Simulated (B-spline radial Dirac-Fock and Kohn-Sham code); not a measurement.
These are calculated numbers from a B-spline atomic structure program; the model is relativistic Hartree-Fock (Dirac-Fock) wave functions, averaged over the configuration.

**Question.** This computed X-ray form factor belongs to an atom or ion in its tabulated ground configuration. Which?

```tsv
sin θ/λ (Å⁻¹)	f₀
0.05	20.994
0.15	20.950
0.2	20.911
0.3	20.800
0.4	20.646
0.5	20.450
0.6	20.215
1	18.924
3	10.016
```

**Answer.** Ra⁶⁷⁺, with 21 electrons in [Ar] 3d3. f₀ tends to the number of electrons as s goes to zero, which the first rows give only roughly, and the rate of fall reflects the nuclear charge, 88.

**Question.** This computed X-ray form factor belongs to an atom or ion in its tabulated ground configuration. Which?

| sin θ/λ (Å⁻¹) | f₀ |
| --- | --- |
| 0.05 | 2.974 |
| 0.15 | 2.785 |
| 0.2 | 2.643 |
| 0.35 | 2.186 |
| 0.9 | 1.370 |
| 1 | 1.279 |
| 1.2 | 1.098 |
| 1.8 | 0.638 |
| 5 | 0.043 |

**Answer.** N⁴⁺, with 3 electrons in [He] 2s1. f₀ tends to the number of electrons as s goes to zero, which the first rows give only roughly, and the rate of fall reflects the nuclear charge, 7.
